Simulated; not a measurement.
Results of a calculation; reference values are marked as such.
Question: These are the eigenvalues of the occupied orbitals of an atom or ion with whole-number occupations (Ry). Code: a radial shooting solver on a logarithmic mesh with Libxc functionals. Model: scalar-relativistic Kohn-Sham, SCAN, spin-polarised, spherical densities, finite nucleus; meta-GGA in the generalised Kohn-Sham scheme; Fermi nuclear charge, rms radius of each element as measured or else 0.836 A^(1/3) + 0.57 fm.

orbital  eigenvalue
1s up     -7055.770
1s down   -7055.766
2s up     -1283.370
2s down   -1283.368
2p up     -1091.871
2p down   -1091.868
3s up     -315.8739
3s down   -315.8713
3p up     -261.2682
3p down   -261.2652
3d up     -207.9118
3d down   -207.9083
4s up     -76.64293
4s down   -76.63951
4p up     -58.68238
4p down   -58.67921
4d up     -38.58001
4d down   -38.57550
4f up     -16.67586
4f down   -16.66896
5s up     -16.16195
5s down   -16.16148
5p down   -10.99643
5p up     -10.99041
5d up      -5.18037
5d down    -5.16363
6s up      -3.57486
6s down    -3.43187
6p up      -2.46640

Which element is it, and in what charge state? The configuration may be excited. Open shells, if any, are filled with parallel spins first.

Answer: Z = 85, astatine, charge +3: At3+ in [Hg] 6p2. The list shows which subshells hold electrons but not how many an open one holds; the 1s level, -3527.9 hartree, gives Z - s = 84.0 by -(Z - s)^2/2, which with screening and relativity narrows Z to a few neighbours, and the depths of the outer levels then fix element, charge and occupations together.

The run behind this took 0.51 s on one thread (processor not recorded).
